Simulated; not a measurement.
Species: C2+. Configuration: 1s1 2s2 2p1 (not the ground configuration). Calculated with a radial shooting solver on a logarithmic mesh with Libxc functionals: scalar-relativistic Kohn-Sham, BLYP, spin-polarised, spherical densities, point nucleus; open shells are filled with parallel spins first.

X-ray form factor f0, the Fourier transform of the density (f0(0) = 4):

sin(theta)/lambda (1/angstrom),f0 (electrons)
0.05,3.904
0.1,3.634
0.15,3.242
0.2,2.792
0.25,2.344
0.3,1.940
0.4,1.334
0.5,0.988
0.6,0.814
0.8,0.679
1,0.601
1.25,0.496
1.5,0.391
2,0.230

Run time: the calculation behind this took 0.07 s (wall time) on one thread (processor not recorded).
